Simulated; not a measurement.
Consider the ligand exchange at the Si–N bond: `OC(F)(F)N[SiH3]` + `[NH2][Zn][OH]` → `[NH2][Zn][O][SiH3]` + `NC(O)(F)F`.

Computed with an electronic-structure code on PBE0-D4/def2-TZVP structures; ΔE is electronic, products minus reactants. CCSD(T)/CBS adds triple-zeta CCSD(T) − MP2 to the extrapolated MP2 energy (def2 sets, frozen cores). DFT in def2-TZVPP. B3LYP here is the variant with VWN-RPA as its local correlation; programs differ in this. Scalar relativity is left out up to krypton. One conformer a species, not always the lowest.

```
             level  ΔE (kJ/mol)  difference from CCSD(T)/CBS
         r2SCAN-D4        -60.0                          1.9
           PBE0-D4        -58.2                          3.7
          B3LYP-D4        -59.5                          2.4
           ωB97X-V        -60.7                          1.2
           ωB97M-V        -59.7                          2.2
            B2PLYP        -63.9                         -2.0
               PBE        -52.8                          9.1
            r2SCAN        -60.7                          1.2
              PBE0        -60.1                          1.8
             B3LYP        -62.8                         -0.9
     HF/def2-TZVPP        -84.3                        -22.4
SCS-MP2/def2-TZVPP        -66.5                         -4.6
   CCSD/def2-TZVPP        -67.4                         -5.5
CCSD(T)/def2-TZVPP        -64.7                         -2.8
    MP2/def2-QZVPP        -61.2                          0.7
     MP2/CBS(def2)        -59.9                          2.0
       CCSD(T)/CBS        -61.9                            0
```

Largest T1 diagnostic among the species: 0.017.

In def2-TZVPP, CCSD(T) changes the Hartree–Fock value by +19.6 kJ/mol (the triples alone add +2.7 kJ/mol) and MP2 by +21.6 kJ/mol. The D4 term adds +3.3 kJ/mol with B3LYP and +1.9 kJ/mol with PBE0; it sums over pairs of atoms, weighted by their polarisabilities, and B3LYP, whose exchange is more repulsive, gets the larger term.

Wall-clock times of runs on species here (6 to 11 atoms): PBE0-D4/def2-TZVPP single point (4 runs), 1.9 to 3.2 s each; r2SCAN-D4/def2-TZVPP single point (4 runs), 2.3 to 5.5 s each; B97M-V/def2-TZVPP single point (3 runs), 4.4 to 9 s each; wB97M-V/def2-TZVPP single point (4 runs), 6 to 13 s each; PBE0-D4/def2-TZVP relaxation (4 runs), 23 s to 2.1 min each; CCSD(T)/def2-TZVPP single point (2 runs), 2 to 2.2 min each. They ran on 2 to 4 threads of Arm Neoverse V1 or Intel Xeon Platinum 8559C (where recorded). Some hosts were shared, and the program was a development build.
